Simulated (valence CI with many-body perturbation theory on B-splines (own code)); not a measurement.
Values are calculated unless marked as measured or tabulated.
**Ds CV: what the settings do**

Method: relativistic CI+MBPT: four valence electrons over a frozen Dirac-Fock core [He], a basis of 6 s, 6 p, 5 d, 3 f, 1 g functions for each j, with the one-electron correlation potential Σ1 (screened to all orders), the two-electron term Σ2, the three-electron term Σ3, Breit, model QED; selected single and double excitations, second order for the rest, scaled by the run's own slope (own B-spline code, finite nucleus).

No measured spectrum was set against this ion. As an estimate, large intervals hold to a few tenths of a per cent, small ones and those within an open d or f shell to about a per cent.

The reference run has the lowest level (2s^2 2p1/2^2) J=0 and an ionisation energy of 49822.0 eV. Its largest variational space holds 6542 state functions.

Levels are named by their leading jj configuration (3d3/2^4 stands for four electrons in 3d with j = 3/2), which in mixed levels can hold well under half, so a name can repeat and another be missing. Letters in brackets count levels of one name in rising energy.

Changed runs:
A. lowest core n in screening and Σ2 1 → 1
B. shift of the energy in Σ1 (hartree) 0 → -97.2; scale of Σ1 1 → 0
C. orbitals per symmetry with explicit Σ2 and valence Breit (the others get mean screening factors) 5 → 3; logarithmic knot step 0.27 → 0.4
D. start configuration 2s2 2p2 → 2s4 (bad on purpose)

Excitation energies of the reference run in × 10³ cm⁻¹, and shifts in cm⁻¹:

| Level | Reference | A | B | C |
| --- | --- | --- | --- | --- |
| (2s^2 2p1/2 2p3/2) J=1 | 81758 | 0 | -7757 | -4925 |
| (2s^2 2p1/2 2p3/2) J=2 | 81837 | 0 | -7752 | -5774 |
| (2s 2p1/2^2 2p3/2) J=2 | 86196 | 0 | -51 | -3569 |
| (2s 2p1/2^2 2p3/2) J=1 | 87496 | 0 | -56 | -2721 |
| (2s^2 2p3/2^2) J=2 | 164556 | 0 | -15487 | -7506 |
| (2s^2 2p3/2^2) J=0 | 165501 | 0 | -15497 | -6077 |
| (2s 2p1/2 2p3/2^2) J=2 [a] | 167803 | 0 | -7837 | -6669 |
| (2s 2p1/2 2p3/2^2) J=3 | 168104 | 0 | -7818 | -9192 |
| (2s 2p1/2 2p3/2^2) J=0 | 169337 | 0 | -7853 | -4481 |
| (2s 2p1/2 2p3/2^2) J=2 [b] | 169605 | 0 | -7831 | -7439 |
| (2s 2p1/2 2p3/2^2) J=1 [a] | 169629 | 0 | -7830 | -7221 |
| (2s 2p1/2 2p3/2^2) J=1 [b] | 169667 | 0 | -7832 | -6901 |
| Ionisation energy (eV) | 49822.0 | 0 | -1.2 | -0.9 |

No effect on these energies: A.

Run D: It gave no result: a shell was given more electrons than it holds. The program said: "a valence shell holds more than 4l+2 electrons".

Run times: 3 of the runs behind this took 4.5 to 5.8 s of wall time each, on one thread of Arm Neoverse V1. The hosts were shared, so the times are rough.
